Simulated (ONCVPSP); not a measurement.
PBE ONCV dataset for Cm, scalar-relativistic all-electron reference.

* Element: curium
* Generator: ONCVPSP 4.0.1
* Type: optimised norm-conserving Vanderbilt (ONCV)
* Functional: PBE
* Relativity: scalar-relativistic
* Frozen core: [Xe] 4f14 5d10
* Valence charge: 18
* Reference configuration: 5f7 6s2 6p6 6d1 7s1.5 (charge +0.5)
* Partial waves: 6s+7s: rc 2.25 bohr, ncon 4, nbas 9, qcut 4 1/bohr, 2 projectors; 6p: rc 1.80 bohr, ncon 5, nbas 8, qcut 5 1/bohr, 2 projectors, debl 3.1 Ha; 6d: rc 2.60 bohr, ncon 4, nbas 7, qcut 4.2 1/bohr, 3 projectors, debl 3.9 Ha; 5f: rc 1.00 bohr, ncon 4, nbas 7, qcut 12.8 1/bohr, 1 projector
* Local potential: polynomial inside 0.85 bohr (lpopt 5, dvloc0 0 Ha)
* Core correction: Teter function, fcfact 2, rcfact 1.35

Results:

| Item | Value |
| --- | --- |
| Cutoffs needed | 76 Ha and 159 Ha (the cutoffs (Ha) at which the residual kinetic energy of the hardest occupied pseudo-wave falls to 1 and 0.1 mHa per electron) |
| Ghost test | ghosts flagged at negative energy: s at -489.2 eV, p at -261.1 eV; GHOST(+) flagged for s at 42.4 eV, d at 67.9 eV; a true bound ghost makes a file unfit for plane-wave use |
| Largest excitation error | -84 meV (all-electron minus pseudo) for 5f8 6s2 6p6 6d0 7s1, out of 4 test configurations |
| rms error of d²Exc/dni dnj | 4.60 mHa without and 2.43 mHa with the model core |

Generation and tests took about 6.4 s on one core of a shared server CPU.
